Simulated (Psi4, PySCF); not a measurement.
Here is a job for PySCF.
```python
from pyscf import gto, scf, mp

mol = gto.M(
    atom='''
N     0.00830871    0.14420838    0.03600876
H    -0.83900747   -0.45692595   -0.13059056
H     0.78084648   -0.55253269   -0.12147079
''',
    basis='def2-svpd',
    charge=-1,
    verbose=4,
)

mf = scf.RHF(mol)
mf.kernel()

pt = mp.MP2(mf, frozen=1)
pt.kernel()
print('E(MP2) = %.10f' % pt.e_tot)
```

### Question
Convert this to an input for Psi4.

### Answer
Several could match; the one computed here: 
```
memory 2 GB

molecule {
-1 1
N     0.00830871    0.14420838    0.03600876
H    -0.83900747   -0.45692595   -0.13059056
H     0.78084648   -0.55253269   -0.12147079
}

set {
  basis def2-svpd
  freeze_core true
  mp2_type conv
  scf_type pk
  puream true
  d_convergence 1e-8
}

energy('mp2')
print_variables()
```

Both were run: PySCF gave -55.691067 Eh and Psi4 -55.691067 Eh, 0.000 mEh apart.
